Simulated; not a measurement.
# Reading a saddle point

A first-order saddle point of BNH2BrCl, closed shell, PBE0-D4/def2-TZVP, with one imaginary mode of 959i cm⁻¹:

```
6
angstrom
B -0.6429 0.2853 -0.4971
Br 1.9686 0.9241 0.7997
N -0.2771 -0.7744 0.1463
H 0.8081 -0.3322 0.6142
Cl -1.2046 1.5918 -1.3562
H -0.6521 -1.6948 0.2931
```

Computed with an electronic-structure code (basis: def2-TZVPP and def2-QZVPP); correlated methods freeze the cores. Filled d shells of the heavier atoms are correlated. The def2 sets are not built for correlating such inner shells, so the correlated values are less sure here. Extrapolation: Hartree–Fock as exp(−7.88 √X), correlation as X^−2.97.

**Question.** Which contacts change along the imaginary mode, and what lies on either side? (Judge from chemistry; the calculation decides.)

**Answer.** By the calculation: The step is BNH₂BrCl ([NH2][B]([Cl])[Br]) → BNHCl ([NH][B][Cl]) + HBr, with the molecules in contact on both sides. Shortening one way: Br2–H4; lengthening the same way: B1–Br2, N3–H4.
```json
{"pair": "Br2–H4", "one side (Å)": "2.99", "saddle (Å)": "1.72", "other side (Å)": "1.44"}
{"pair": "B1–Br2", "one side (Å)": "1.93", "saddle (Å)": "2.98", "other side (Å)": "3.91"}
{"pair": "N3–H4", "one side (Å)": "1.01", "saddle (Å)": "1.26", "other side (Å)": "2.02"}
```

**Question.** Which side is lower, and how far does the saddle lie above each? (To be estimated.)

**Answer.** Computed: The side with B1–Br2, N3–H4 short is lower by 2.427 eV; the saddle lies 3.021 eV above it and 0.595 eV above the other (CCSD(T) at an estimated basis limit (MP2 extrapolated from triple and quadruple zeta, plus CCSD(T) − MP2 in triple zeta); electronic energies).

T1 diagnostic: at most 0.013.

Labels in which every atom is bracketed show which atoms are joined, not bond orders.

For scale, one of the runs: CCSD(T)/def2-TZVPP, 180 basis functions, launched by `dft run in.yaml --threads 4 --pin off --events-out ev --progress --plain --max-ram 9574MiB`. Time: 43 s of wall clock on 4 CPU threads of an Arm Neoverse V1; the host was shared. Peak host memory: 1.8 GiB.
